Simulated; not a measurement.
Species: Sg IV. Configuration: [Rn] 5f13 6d1.5 7s0.5 7p2 (fractional occupations, a model configuration). Calculated with a radial shooting solver on a logarithmic mesh with Libxc functionals: Dirac Kohn-Sham, BLYP, spin-unpolarised, spherical densities, point nucleus; open shells fill j = l - 1/2 first.

Radial electron density D(r) = 4 pi r^2 rho(r):

```
   r/bohr * D(r) (the largest magnitude, 212, reaches the edge; | marks zero)
0.0007623 |         *
0.0008945 |           *
  0.00105 |              *
 0.001232 |                *
 0.001434 |                   *
 0.001683 |                      *
 0.001975 |                          *
 0.002318 |                              *
 0.002698 |                                 *
 0.003166 |                                     *
 0.003716 |                                        *
  0.00436 |                                           *
 0.005076 |                                             *
 0.005957 |                                              *
 0.006991 |                                              *
 0.008203 |                                             *
  0.00955 |                                           *
  0.01121 |                                         *
  0.01315 |                                       *
  0.01543 |                                       *
  0.01811 |                                         *
  0.02108 |                                            *
  0.02474 |                                                 *
  0.02904 |                                                     *
  0.03407 |                                                      *
  0.03967 |                                                    *
  0.04655 |                                                *
  0.05463 |                                             *
  0.06411 |                                             *
  0.07463 |                                                *
  0.08758 |                                                     *
   0.1028 |                                                      *
   0.1206 |                                                *
   0.1404 |                                        *
   0.1648 |                                    *
   0.1934 |                                      *
   0.2269 |                                         *
   0.2642 |                                       *
     0.31 |                             *
   0.3638 |                    *
   0.4269 |                *
    0.501 |               *
   0.5832 |               *
   0.6844 |             *
   0.8032 |          *
   0.9425 |       *
    1.097 |     *
    1.288 |   *
    1.511 | *
    1.773 |*
    2.064 |*
    2.422 |*
    2.843 *
    3.336 *
    3.884 *
    4.558 *
    5.348 *
    6.276 *
    7.307 *
```

D(r) has 5 maxima, at r = 0.00640, 0.0338, 0.0964, 0.231, 0.521 bohr, and minima at 0.0146, 0.0592, 0.167, 0.470 bohr, inside which lie 2.18, 10.63, 30.30, 64.01 electrons.

Cost: the run behind this took 0.18 s of wall time on one thread (processor not recorded).
